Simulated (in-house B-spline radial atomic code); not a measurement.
Whole-atom quantities along the 6-electron series, configuration 1s2 2s2 2p1/2(2). Breit and QED terms are first order and not part of the total energy; the density at the nucleus is averaged over the nuclear charge. Computed with an all-electron radial atomic-structure program (B-spline basis): Dirac-Hartree-Fock, jj configuration that fills j = l - 1/2 first, finite nuclei.

| ion | Z | E/Z² (Eh) | Σ<r²> (bohr²) | n(0)/Z³ (bohr⁻³) | Lamb diamagnetic shielding (ppm) | repulsion over attraction | Breit energy (eV) | self-energy (eV) | vacuum polarisation (eV) |
| --- | --- | --- | --- | --- | --- | --- | --- | --- | --- |
| Ra82+ | 88 | -1.6682 | 0.014544 | 5.576 | 6111.51 | 0.011623 | 488.1 | 699.95 | -162.98 |
| Ac83+ | 89 | ? | ? | ? | ? | ? | ? | ? | ? |
| Th84+ | 90 | -1.6815 | 0.01362 | 6.0903 | 6357.71 | 0.011324 | 528.59 | 767.88 | -184.55 |
| Pa85+ | 91 | ? | ? | ? | ? | ? | ? | ? | ? |
| U86+ | 92 | -1.6955 | 0.012757 | 6.6589 | 6616.09 | 0.011036 | 571.9 | 841.97 | -208.92 |
| Np87+ | 93 | -1.7028 | 0.012346 | 7.0727 | 6751.28 | 0.010895 | 594.74 | 881.56 | -222.6 |
| Pu88+ | 94 | -1.7101 | 0.011949 | 7.3196 | 6888.14 | 0.010758 | 618.23 | 922.99 | -236.57 |
| Am89+ | 95 | -1.7177 | 0.011564 | 7.6874 | 7029.72 | 0.010622 | 642.6 | 966.28 | -251.77 |
| Cm90+ | 96 | -1.7256 | 0.011191 | 8.1647 | 7176.17 | 0.010487 | 667.89 | 1011.52 | -268.26 |

(1) Fill in the row of Ac83+.

(2) Fill in the row of Pa85+.

(3) With what power of Z does the column «self-energy (eV)» change over this range?

Answers

(1) E/Z² (Eh): -1.6748; Σ<r²> (bohr²): 0.014074; n(0)/Z³ (bohr⁻³): 5.8708; Lamb diamagnetic shielding (ppm): 6233.56; repulsion over attraction: 0.011472; Breit energy (eV): 508.04; self-energy (eV): 733.19; vacuum polarisation (eV): -173.55.

(2) E/Z² (Eh): -1.6885; Σ<r²> (bohr²): 0.013181; n(0)/Z³ (bohr⁻³): 6.4413; Lamb diamagnetic shielding (ppm): 6486.01; repulsion over attraction: 0.011178; Breit energy (eV): 549.94; self-energy (eV): 804.11; vacuum polarisation (eV): -196.57.

(3) A fit of the logarithm of its size against log Z from Z = 88 to 96 has slope 4.23. One-loop self-energy scales as Z⁴F(Zα), where F varies slowly.

Run times: 9 timed runs behind this needed 0.08 to 0.13 s of wall time each (median 0.11 s), on one thread (processor not recorded).
